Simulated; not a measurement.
W69+, configuration [He] 2s2 2p0.5 3p0.5 (fractional occupations, a model configuration).

Calculated with a radial shooting solver on a logarithmic mesh with Libxc functionals: non-relativistic Kohn-Sham, LDA (Slater exchange, Perdew-Wang correlation), spin-unpolarised, spherical densities, point nucleus; relativity is left out, which matters for an element this heavy.

Energy parts (hartree):
part                       energy
total                  -7175.2381
kinetic                 7174.6974
electron-nucleus      -14512.4516
Hartree                  221.5796
exchange-correlation     -59.0635

Orbitals (lengths in bohr, moments of r in powers of bohr):
| orbital | occ. | eigenvalue (hartree) | <1/r> | <r^2> |
|---|---|---|---|---|
| 1s | 2 | -2630.645 | 73.57 | 0.0005566 |
| 2s | 2 | -631.4784 | 18.03 | 0.008043 |
| 2p | 0.5 | -624.8502 | 17.98 | 0.005835 |
| 3s | 0 | -275.2488 | 7.901 | 0.04060 |
| 3p | 0.5 | -272.9903 | 7.879 | 0.03581 |
| 3d | 0 | -270.5902 | 7.843 | 0.02539 |

The highest occupied level is 3p at -7428.4 eV. The configuration is held as typed, so some empty levels lie below it. The electron density at the nucleus is 2.855e+05 e/bohr^3.

Run time: the calculation behind this needed 0.04 s on one thread (processor not recorded).
